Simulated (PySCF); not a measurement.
B(F)2(OH)(NH3) (BF2H4NO), SMILES N.OB(F)F (of its parts, which are bonded in the computed structure), neutral, multiplicity 1. Atoms are numbered in the order given.

```xyz
9

B      0.0213    -0.1948     0.0000
F      0.7624    -0.4388    -1.1451
F      0.7624    -0.4388     1.1451
O     -1.3113    -0.6542     0.0000
H     -1.3421    -1.6175     0.0000
N     -0.1850     1.4689     0.0000
H     -0.7114     1.7489     0.8303
H      0.7199     1.9439     0.0000
H     -0.7114     1.7489    -0.8303
```
Charge 0, spin multiplicity 1.

The structure is a stationary point at B3LYP-D3(BJ)/def2-SVP. The values are those of a single conformer.

The numbers are results of M06-2X/def2-TZVP in PySCF, not measurements.

Symmetry labels are those of the subgroup Cs that the program uses (full group Cs).

Computed valence orbital energies around the gap with their symmetry:
| orbital | symmetry | energy (eV) |
|---|---|---|
| HOMO−7 | A" | -15.18 |
| HOMO−6 | A' | -15.03 |
| HOMO−5 | A' | -13.61 |
| HOMO−4 | A" | -12.97 |
| HOMO−3 | A" | -12.41 |
| HOMO−2 | A' | -12.10 |
| HOMO−1 | A' | -11.50 |
| HOMO | A" | -10.30 |
| LUMO | A' | 0.60 |
| LUMO+1 | A' | 2.41 |
| LUMO+2 | A' | 2.45 |
| LUMO+3 | A" | 2.49 |
